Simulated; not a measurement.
Someone proposes this structure and relaxes it. C2H6Cl2Si2 (intended: SMILES Cl[C@H]1[SiH2]C[Si@@H]1Cl), flat 2D drawing taken as the geometry.

```xyz
12

Cl     2.6023    -1.3152     0.0000
C      1.2658     0.0213     0.0000
Si    -0.0707    -1.3152     0.0000
C     -1.4072     0.0213     0.0000
Si    -0.0707     1.3578     0.0000
Cl     1.2658     2.6943     0.0000
H      2.0502     0.8057     0.0000
H      0.9688    -2.3548     0.0000
H     -1.1105    -2.3551     0.0000
H     -2.1916    -0.7631     0.0000
H     -2.1916     0.8057     0.0000
H     -1.1105     2.3975     0.0000
```
Charge 0, spin multiplicity 1.

### Question
Where does a relaxation with PBE0/def2-TZVP, restricted take it?

### Answer
After 30 energy evaluations the energy has fallen by 701.0 kJ/mol and it ends as a complex of CH2Cl2Si + CH4Si (closest contact H11···H12 3.0 Å). Against the intended bonding: No longer counted as bonds: C2–Si3 (1.89 → 5.62 Å), C4–Si5 (1.89 → 5.16 Å). The end point (Cs): saddle of order 1 or more (56i, 19i cm⁻¹; values under 40i may be noise). The lowest imaginary mode moves mainly H9, H8, H11, H10. The symmetry of the start probably held the run here.
Pushed off the saddle, the structure relaxes by a further 190.1 kJ/mol and now it rearranges. Newly counted as bonds: Cl1–Si3 (4.91 → 2.19 Å), C4–Si5 (5.16 → 1.92 Å). The end point (C1): minimum.

Final geometry:
Distances (Å): Cl1–C2 1.803, Cl1–Si3 2.192, C2–Si5 1.814, C2–H7 1.088, Si3–C4 1.839, Si3–H8 1.479, Si3–H9 1.483, C4–Si5 1.922, C4–H10 1.093, C4–H11 1.094, Si5–Cl6 2.064, Si5–H12 1.484; angles (°): C2–Cl1–Si3 101.8, Cl1–C2–Si5 104.7, Cl1–C2–H7 105.8, Si5–C2–H7 119.2, Cl1–Si3–C4 100.2, Cl1–Si3–H8 103.2, Cl1–Si3–H9 105.9, C4–Si3–H8 115.6, C4–Si3–H9 117.5, H8–Si3–H9 111.9, Si3–C4–Si5 107.8, Si3–C4–H10 111.6, Si3–C4–H11 109.5, Si5–C4–H10 111.7, Si5–C4–H11 107.4, H10–C4–H11 108.7, C2–Si5–C4 109.5, C2–Si5–Cl6 110.4, C2–Si5–H12 114.7, C4–Si5–Cl6 109.7, C4–Si5–H12 105.9, Cl6–Si5–H12 106.4.

Another start of this set ends 197.7 kJ/mol lower at this level (bonds 1 Cl–Si, 1 C–Cl, 3 C–H, 4 C–Si, 3 H–Si, 1 Si–Si; C1). Bonds are judged by distance (1.2 times the sum of covalent radii, 1.32 for bridging hydrogen, 1.5 where pieces are held stiffly; atoms across a flat four-ring of two O, N, S or halogen bridges, and doubly bridged s-block atoms, are not joined).
